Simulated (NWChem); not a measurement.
|  | SMILES | formula | geometry optimised at |
|---|---|---|---|
| A | [OH][Be][I] | BeHOI | PBE-D3(BJ)/def2-SVP |
| B | [CH3][Bi]([CH3])[Cl] | C2H6BiCl | PBE0/def2-SVP |
| C | [CH3][In]([CH3])[NH2] | C2H8InN | PBE-D3(BJ)/def2-SVP |
| D | [SeH][Te]O | H2TeSeO | PBE-D3(BJ)/def2-SVP |

### Question
Rank by dipole moment, lowest first, as NWChem gives it at PBE/def2-SVPD; def2 core potentials past Kr. Flexible species stand in one conformer each, which need not be the lowest.

### Answer
C (0.43 D), D (1.00 D), A (1.85 D), B (3.65 D)
